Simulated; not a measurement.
`C=C[CH2][GaH][Cl]` + `C[SeH]` → `C[Se][GaH][Cl]` + propene at 600 K and 1 bar (ligand exchange at a Ga–C bond).

Program: an electronic-structure code. Geometries: PBE0-D4/def2-TZVP. ΔE: electronic, gas phase. CBS: MP2 limit from def2 TZ/QZ plus the TZ coupled-cluster correction, frozen cores. For Ga, Se outer-core shells are correlated without core-valence functions, which leaves a few kJ/mol of doubt a bond. Scalar relativity is left out up to krypton. Each species was taken in one conformer, which may not be the lowest.

```csv
species,CCSD(T)/CBS energy (Eh),H − E (kJ/mol),S (J/(mol·K))
`C=C[CH2][GaH][Cl]`,-2501.51881,268.5,468.2
`C[SeH]`,-2441.15625,149.5,312.9
`C[Se][GaH][Cl]`,-4824.97287,177.7,452.9
`C=CC`,-117.74610,248.6,323.1
```

H − E and S are ideal-gas, rigid-rotor, harmonic terms from PBE0-D4/def2-TZVP, for one conformer and one mirror image of each species. 1 Eh = 2625.50 kJ/mol, R = 8.31446 J/(mol·K).

Task: By hand: ΔE, ΔH, ΔS and ΔG.

Result: ΔE = (-4824.97287) + (-117.74610) − (-2501.51881) − (-2441.15625) = -0.04391 Eh = -115.3 kJ/mol. Δ(H − E) = 177.7 + 248.6 − 268.5 − 149.5 = 8.3, so ΔH = -107.0 kJ/mol. ΔS = 452.9 + 323.1 − 468.2 − 312.9 = -5.1 J/(mol·K). ΔG = -107.0 − 600 × (-5.1)/1000 = -103.9 kJ/mol.

Task: By hand: the equilibrium constant, and the temperature at which ΔG would vanish if ΔH and ΔS stayed fixed.

Result: log₁₀ K = −ΔG/(RT ln 10) = 9.0. ΔG = 0 at ΔH/ΔS = 20980 K, far beyond where these terms or the molecules hold.

The number of gas molecules stays the same, so ΔS is small and ΔH decides. A doubt of 5 kJ/mol in ΔE shifts log₁₀ K by 0.4 here. Other conformers and mirror images would add mixing entropy, several J/(mol·K) or more a flexible species. Modes under 60 cm⁻¹, often nearly free rotors, make the harmonic entropy too high. These are equilibria of isolated gas molecules and say nothing of rates. Largest T1 diagnostic: 0.012 (customary marks: 0.02 for closed shells, 0.045 for open ones).

Wall times of runs on species here (6 to 11 atoms): PBE0-D4/def2-TZVP relaxation (4 runs), 9.5 to 67 s each on 2 to 4 threads, plus one NVIDIA H100 GPU for one of the runs; PBE0-D4/def2-TZVP vibrational analysis (4 runs), 38 s to 3.9 min each on 2 to 4 threads, plus one NVIDIA H100 GPU for one of the runs. They ran on AMD EPYC 7R13 or Arm Neoverse V1 (where recorded). Some hosts and some GPUs were shared with other jobs. The program was a development build.
